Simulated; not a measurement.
Correlation energies from several functionals, in hartree. Species: Th4+ [Rn]; K [Ar] 4s1; Zr30+ [Ne]; Bk56+ [Kr] 4d5; Sn3+ [Kr] 4d10 5s1. All-electron calculation, non-relativistic Kohn-Sham, exchange-only LDA, spin-polarised, spherical densities, point nucleus. Program: a radial shooting solver on a logarithmic mesh with Libxc functionals. Every spin shell is full or empty, so the densities are truly spherical. Functionals are evaluated on that one density, not self-consistently.

[
 {"functional": "PW92", "Th4+": "-9.2435", "K": "-1.4867", "Zr30+": "-1.2316", "Bk56+": "-5.2459", "Sn3+": "-4.6186"},
 {"functional": "Wigner", "Th4+": "-4.6798", "K": "-0.94673", "Zr30+": "-0.55593", "Bk56+": "-2.2058", "Sn3+": "-2.5169"},
 {"functional": "Chachiyo", "Th4+": "-9.1485", "K": "-1.4606", "Zr30+": "-1.2231", "Bk56+": "-5.2021", "Sn3+": "-4.5592"},
 {"functional": "PBE", "Th4+": "-5.4518", "K": "-0.72852", "Zr30+": "-0.43951", "Bk56+": "-2.5063", "Sn3+": "-2.5650"},
 {"functional": "PBEsol", "Th4+": "-6.0955", "K": "-0.84717", "Zr30+": "-0.52638", "Bk56+": "-2.8713", "Sn3+": "-2.9005"},
 {"functional": "AM05", "Th4+": "-8.7280", "K": "-1.3513", "Zr30+": "-1.1163", "Bk56+": "-4.9082", "Sn3+": "-4.3060"},
 {"functional": "OP (B88)", "Th4+": "-4.6806", "K": "-0.75162", "Zr30+": "-0.50641", "Bk56+": "-2.3084", "Sn3+": "-2.3720"},
 {"functional": "revTPSS", "Th4+": "-5.4913", "K": "-0.74869", "Zr30+": "-0.44933", "Bk56+": "-2.5262", "Sn3+": "-2.5932"},
 {"functional": "r2SCAN", "Th4+": "-5.4991", "K": "-0.72849", "Zr30+": "-0.43460", "Bk56+": "-2.5346", "Sn3+": "-2.5669"},
 {"functional": "B95", "Th4+": "-6.8350", "K": "-0.85230", "Zr30+": "-0.67060", "Bk56+": "-3.6352", "Sn3+": "-3.1423"}
]

Time and hardware: 5 timed runs behind this needed 0.07 to 0.27 s of wall time each (median 0.15 s), on one thread (processor not recorded).
